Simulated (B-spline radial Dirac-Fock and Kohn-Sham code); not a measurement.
How the binding energies of Pa¹⁹⁺ add up

System: the Pa¹⁹⁺ ion in the configuration [Xe] 4f14 5d4; nuclear rms radius 5.6995 fm (A = 231).

Input file task.json (cfg lists n, l and occupation; rrms is the nuclear radius in fm):

```json
{"items": [{
  "Z": 91,
  "q": 19,
  "cfg": [[1, 0, 2], [2, 0, 2], [2, 1, 6], [3, 0, 2], [3, 1, 6], [3, 2, 10], [4, 0, 2], [4, 1, 6], [4, 2, 10], [4, 3, 14], [5, 0, 2], [5, 1, 6], [5, 2, 4]],
  "A": 231,
  "rrms": 5.6995,
  "do": ["binding"]
}]}
```

Run with: `python xray_run.py task.json out`

These are calculated numbers from an atomic code on a B-spline grid; the model is ΔSCF Dirac-Fock with Breit, self-energy and vacuum polarisation, finite nucleus, configuration average. The model has no electron correlation. Energies are counted from the vacuum level.

All terms are in eV, carry their sign (relaxation lowers the binding energy) and add up to the binding energy; ⟨r⟩ is the mean radius of the orbital in the initial state.

```
  subshell  −ε (Koopmans)  relaxation    Gaunt  retardation  self-energy  vacuum polarisation  binding energy  ⟨r⟩ (bohr)
    K (1s)       113815.8      -93.48  -511.46        49.35      -326.51                80.28        113014.0       0.014
   L1 (2s)        21682.0      -52.25   -61.83         4.78       -52.96                12.52         21532.3       0.057
L2 (2p1/2)        20887.1      -57.92  -104.33        10.07        -4.33                 1.39         20732.0       0.047
L3 (2p3/2)        17256.9      -52.13   -66.57        15.72        -4.82                -0.38         17148.7       0.057
   M1 (3s)         5830.3      -25.90   -12.27         0.95       -12.46                 2.92          5783.5       0.149
M2 (3p1/2)         5470.4      -27.41   -20.72         1.66        -1.33                 0.36          5423.0       0.141
M3 (3p3/2)         4626.9      -24.30   -12.79         3.18        -1.27                -0.12          4591.6       0.159
M4 (3d3/2)         4058.1      -27.85    -9.34         0.92         0.80                -0.13          4022.5       0.137
M5 (3d5/2)         3887.2      -26.81    -6.57         1.00         0.36                -0.12          3855.1       0.142
   N1 (4s)         1806.9       -8.13    -2.92         0.24        -3.31                 0.78          1793.5       0.325
N2 (4p1/2)         1643.9       -8.26    -4.95         0.39        -0.29                 0.09          1630.9       0.324
N3 (4p3/2)         1421.4       -6.80    -2.81         0.78        -0.28                -0.04          1412.3       0.358
N4 (4d3/2)         1159.8       -7.12    -1.65         0.15         0.23                -0.04          1151.4       0.355
N5 (4d5/2)         1118.3       -6.68    -0.99         0.17         0.13                -0.04          1110.9       0.366
N6 (4f5/2)          775.1       -7.38    -0.06        -0.06         0.20                -0.03           767.8       0.354
N7 (4f7/2)          764.5       -7.14     0.24        -0.06         0.16                -0.03           757.7       0.359
   O1 (5s)          688.3       -1.18    -0.77         0.06        -0.88                 0.21           685.7       0.665
O2 (5p1/2)          618.9       -1.15    -1.23         0.09        -0.06                 0.02           616.6       0.685
O3 (5p3/2)          561.1       -0.89    -0.69         0.20        -0.06                -0.01           559.6       0.746
 O4,5 (5d)          455.2       -0.70    -0.25         0.04         0.05                -0.01           454.3       0.819
```

For the deepest level, K (1s), the Breit terms make up -0.409 % of the binding energy, QED -0.218 % and orbital relaxation -0.083 %.

Spin-orbit splittings: 2p 3583.2 eV, 3p 831.4 eV, 3d 167.4 eV, 4p 218.6 eV, 4d 40.49 eV, 4f 10.14 eV, 5p 56.94 eV.

Going to the tabulated ground configuration of the next ion removes an electron from O4,5 (5d), computed at 454.3 eV. NIST lists 460 ± 4 eV as the ionisation energy of this species (theoretical), +5.70 eV from the computed value. Where a p, d or f shell is open in either ion the computed value averages over both j values and all terms, while the table refers to the lowest levels; that difference holds spin-orbit splitting (largest in heavy or highly charged ions), term energies where several electrons share open shells, and correlation, and it can reach 10 % or more.
